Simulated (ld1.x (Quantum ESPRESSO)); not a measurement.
Pseudopotential generation for As (Z = 33): PAW, PBE, scalar-relativistic.

arsenic, PAW, made with ld1.x (Quantum ESPRESSO) 7.5 (PBE, scalar-relativistic). Core [Ar] 3d10, reference 4s1 4p4. Waves: 4s (bound): rcut 1.00, rcutus 1.20 bohr; 4s channel at -0.1 Ry: rcut 1.00, rcutus 1.20 bohr; 4p (bound): rcut 1.55, rcutus 2.05 bohr; 4p channel at 0.3 Ry: rcut 1.55, rcutus 2.05 bohr; 4d channel at 0.1 Ry: rcut 2.00, rcutus 2.10 bohr. Local part: all-electron potential smoothed inside 1.35 bohr (lloc = -1). Core correction: Bessel-smoothed model core inside 0.95 bohr. Augmentation charge: PSQ, inside the norm-conserving radii.

All-electron outer shells of the reference configuration (PBE, scalar-relativistic, ld1.x):

| shell | level (eV) | outermost node (bohr) | outermost maximum (bohr) |
| --- | --- | --- | --- |
| 3p | -135.37 | 0.22 | 0.52 |
| 3d | -42.30 | – | 0.47 |
| 4s | -15.37 | 0.73 | 1.61 |
| 4p | -5.84 | 0.78 | 1.95 |

(1) Does this generation succeed?

Results:

(1) No. ld1.x (Quantum ESPRESSO) 7.5 stopped with "run_pseudo: Errors in PS-KS equation": the pseudo-atom solver did not find the valence states with the expected number of nodes, which is the usual sign of a ghost state. Before that it printed "Warning: n=1, l=0 expected 0 nodes, found 1".

The calculation behind this lasted 0.6 s of wall time on one thread (processor not recorded).
